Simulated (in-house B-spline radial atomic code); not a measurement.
RPA and G0W0 on r2SCAN0: Th⁷⁺

Configuration [Xe] 4f14 5d10 6s2 6p3, highest spin, mean-field start r2SCAN0. Computed with an all-electron radial atomic-structure program (B-spline basis): all electrons, scalar-relativistic (spin-free one-electron X2C), finite nucleus, each spin shell either full or empty, empty states to l = 9 with an (l + 1/2)⁻⁴ tail; G0W0 by contour deformation at full frequency.

Without the two-electron picture change, the correlation of inner shells comes somewhat too large for so heavy an element.

Spin-orbit coupling, left out, splits p levels strongly here.

Command:
```bash
python run_gw.py task.json out
```
Settings (radii: box in bohr, nucleus in fm):
```
Z                        90
electrons                83
configuration            [Xe] 4f14 5d10 6s2 6p3
hamiltonian              x2c
method                   r2scan0
lmax                     9
rms_radius               5.7848
spin_polarised           True
box_radius               8.41
intervals                65
```

Time taken, with all properties: 13 s on 1 thread of Intel(R) Xeon(R) Platinum 8375C CPU @ 2.90GHz, on a shared host.

Energies (hartree):

```tsv
term	value
mean-field total	-26444.84561
Hartree-Fock functional on these orbitals	-26438.37849
direct second order	-8.3698
second-order exchange	2.0743
SOSEX correction	1.9755
```

**Question.** What is the RPA correlation energy, and what remains with SOSEX?

**Answer.** RPA gives -7.4978 hartree (-2.46 eV per electron); RPA + SOSEX gives -5.5223, and the second-order doubles -6.2955 hartree (no singles). SOSEX takes back 26 % of the RPA value.

Quasi-particle levels (eV):

```tsv
level	occupied	mean field	Σx - vxc	Σc	QP weight	G0W0
6p up	yes	-96.29	-3.92	?	?	?
6s down	yes	-117.37	-2.56	-3.08	0.969	-123.00
6p down	no	-88.18	5.75	-2.76	0.961	-85.19
```

G0W0 = mean field + (Σx - vxc) + Σc, with Σc (partial-wave tail included) taken at the quasi-particle energy. Only the outer levels were computed. Levels of low weight are left out.

**Question.** Where does G0W0 put 6p up?

**Answer.** At -101.14 eV, with Σc = -0.93 eV and a quasi-particle weight of 0.962. The tabulated removal energy is 95 ± 2.1 eV (NIST, tabulated theory); the calculation leaves out spin-orbit coupling, Breit and QED terms, and what these don't explain is the method's own error.
